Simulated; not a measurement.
Born–Oppenheimer molecular dynamics of ClH5Sn (7 atoms, charge 0, multiplicity 1). It starts at the highest image of a converged band. Of that band: A vibrational analysis at the climbing image gives 2 clearly imaginary modes (1015i, 100i cm⁻¹): a point of higher order, so a lower path passes nearby.

Computed with an electronic-structure code, RKS BLYP-D4/def2-SVP.

```yaml
ensemble: NVE (velocity Verlet)
time_step: 0.5 fs
steps_asked: 200
starting_velocities_drawn_for: 300 K
seed: 2309
```

First frame:

```xyz
7
Properties=species:S:1:pos:R:3
Sn -0.207 0.000 -0.176
Cl -0.145 0.000 2.723
H 1.504 0.000 0.088
H -0.684 1.470 -0.960
H -0.684 -1.470 -0.960
H -1.919 0.000 0.872
H -1.420 0.000 1.731
```

Problem. What does the run give?

Solution. All steps were run.

```yaml
steps_done: 200
time_covered: 100 fs
mean_temperature_over_the_second_half: 2232 K
spread_of_the_potential_energy_over_the_second_half: 38.6 meV per atom
mean_potential_energy_of_the_second_half_above_the_start: -178.3 meV per atom
```

The conserved energy stayed within 0.077 meV per atom of its start (net change 0.014 meV per atom), so the integration is sound. The kinetic energy rose, since the run started high on the potential surface and went downhill. It ends in pieces (ClH3Sn + H2), so much of that is their flight and rotation, not heat. A run of 0.1 ps of so small a system gives no equilibrium averages. The orbitals stay closed-shell, which can raise the energy where a bond breaks towards radicals; this wasn't checked here.

Problem. What happens to the structure?

Solution. Between its relaxed ends the band would form Sn1–H6, Cl2–H7 and break Sn1–Cl2, H6–H7. These pairs go: Sn1–H6 2.01 → 8.62 Å, Cl2–H7 1.62 → 8.10 Å, Sn1–Cl2 2.90 → 2.44 Å, H6–H7 0.99 → 0.74 Å. In the last frame they stand as before the step (other bonds may differ from the relaxed reactants and products). It ends as ClH3Sn + H2. Pairs count as bonded within 1.25 times the sum of covalent radii (0.12 Å more for H–H). Another seed would give other details.

Problem. How do temperature and energy run in time?

Solution. 
```json
{"time (fs)": "0", "T (K)": "300", "potential energy less start (eV)": "0.000", "conserved less start (meV/atom)": "0.00"}
{"time (fs)": "3", "T (K)": "226", "potential energy less start (eV)": "0.048", "conserved less start (meV/atom)": "0.03"}
{"time (fs)": "6", "T (K)": "144", "potential energy less start (eV)": "0.101", "conserved less start (meV/atom)": "0.04"}
{"time (fs)": "9", "T (K)": "137", "potential energy less start (eV)": "0.106", "conserved less start (meV/atom)": "0.02"}
{"time (fs)": "12", "T (K)": "106", "potential energy less start (eV)": "0.126", "conserved less start (meV/atom)": "0.04"}
{"time (fs)": "15", "T (K)": "143", "potential energy less start (eV)": "0.102", "conserved less start (meV/atom)": "0.06"}
{"time (fs)": "18", "T (K)": "313", "potential energy less start (eV)": "-0.008", "conserved less start (meV/atom)": "0.01"}
{"time (fs)": "21", "T (K)": "526", "potential energy less start (eV)": "-0.146", "conserved less start (meV/atom)": "0.03"}
{"time (fs)": "24", "T (K)": "828", "potential energy less start (eV)": "-0.341", "conserved less start (meV/atom)": "0.04"}
{"time (fs)": "27", "T (K)": "1197", "potential energy less start (eV)": "-0.580", "conserved less start (meV/atom)": "-0.04"}
{"time (fs)": "30", "T (K)": "1422", "potential energy less start (eV)": "-0.725", "conserved less start (meV/atom)": "-0.01"}
{"time (fs)": "33", "T (K)": "1542", "potential energy less start (eV)": "-0.802", "conserved less start (meV/atom)": "0.05"}
{"time (fs)": "36", "T (K)": "1703", "potential energy less start (eV)": "-0.907", "conserved less start (meV/atom)": "-0.02"}
{"time (fs)": "39", "T (K)": "1806", "potential energy less start (eV)": "-0.974", "conserved less start (meV/atom)": "-0.02"}
{"time (fs)": "42", "T (K)": "1895", "potential energy less start (eV)": "-1.031", "conserved less start (meV/atom)": "0.04"}
{"time (fs)": "45", "T (K)": "2054", "potential energy less start (eV)": "-1.133", "conserved less start (meV/atom)": "0.05"}
{"time (fs)": "48", "T (K)": "2200", "potential energy less start (eV)": "-1.228", "conserved less start (meV/atom)": "0.01"}
{"time (fs)": "51", "T (K)": "2308", "potential energy less start (eV)": "-1.298", "conserved less start (meV/atom)": "-0.02"}
{"time (fs)": "54", "T (K)": "2427", "potential energy less start (eV)": "-1.375", "conserved less start (meV/atom)": "-0.01"}
{"time (fs)": "57", "T (K)": "2491", "potential energy less start (eV)": "-1.416", "conserved less start (meV/atom)": "0.05"}
{"time (fs)": "60", "T (K)": "2554", "potential energy less start (eV)": "-1.456", "conserved less start (meV/atom)": "0.03"}
{"time (fs)": "63", "T (K)": "2640", "potential energy less start (eV)": "-1.512", "conserved less start (meV/atom)": "-0.03"}
{"time (fs)": "66", "T (K)": "2629", "potential energy less start (eV)": "-1.506", "conserved less start (meV/atom)": "-0.03"}
{"time (fs)": "69", "T (K)": "2478", "potential energy less start (eV)": "-1.408", "conserved less start (meV/atom)": "0.02"}
{"time (fs)": "72", "T (K)": "2258", "potential energy less start (eV)": "-1.266", "conserved less start (meV/atom)": "0.02"}
{"time (fs)": "75", "T (K)": "1942", "potential energy less start (eV)": "-1.061", "conserved less start (meV/atom)": "-0.02"}
{"time (fs)": "78", "T (K)": "1614", "potential energy less start (eV)": "-0.849", "conserved less start (meV/atom)": "-0.01"}
{"time (fs)": "81", "T (K)": "1460", "potential energy less start (eV)": "-0.749", "conserved less start (meV/atom)": "0.05"}
{"time (fs)": "84", "T (K)": "1513", "potential energy less start (eV)": "-0.784", "conserved less start (meV/atom)": "0.07"}
{"time (fs)": "87", "T (K)": "1731", "potential energy less start (eV)": "-0.924", "conserved less start (meV/atom)": "0.04"}
{"time (fs)": "90", "T (K)": "2095", "potential energy less start (eV)": "-1.161", "conserved less start (meV/atom)": "-0.05"}
{"time (fs)": "93", "T (K)": "2421", "potential energy less start (eV)": "-1.371", "conserved less start (meV/atom)": "-0.04"}
{"time (fs)": "96", "T (K)": "2638", "potential energy less start (eV)": "-1.511", "conserved less start (meV/atom)": "0.03"}
{"time (fs)": "99", "T (K)": "2792", "potential energy less start (eV)": "-1.610", "conserved less start (meV/atom)": "0.01"}
```

Time of the run: 100 s on 1 thread of AMD EPYC 9R45 96-Core Processor (Zen 5), on a shared host, peak memory 0.14 GiB.
